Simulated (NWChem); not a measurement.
```csv
,SMILES,formula,geometry optimised at
A,Br[Si]N,"SiNH2Br, singlet",PBE0/def2-SVP
B,[Si](F)(O)(O)O,SiH3O3F,PBE0/def2-SVP
C,[SiH3][Si]S,"Si2H4S, singlet",PBE0/def2-SVP
D,O(C)[Si]S,"CH4OSSi, singlet",PBE0/def2-SVP
```

Question: Rank by solvation free energy in water, lowest first, as NWChem gives it at PBE0/def2-SVP with SMD on gas-phase geometries. Flexible species stand in one conformer each, which need not be the lowest.

Answer: B (-12.6 kcal/mol), A (-3.5 kcal/mol), D (-2.3 kcal/mol), C (-0.1 kcal/mol)
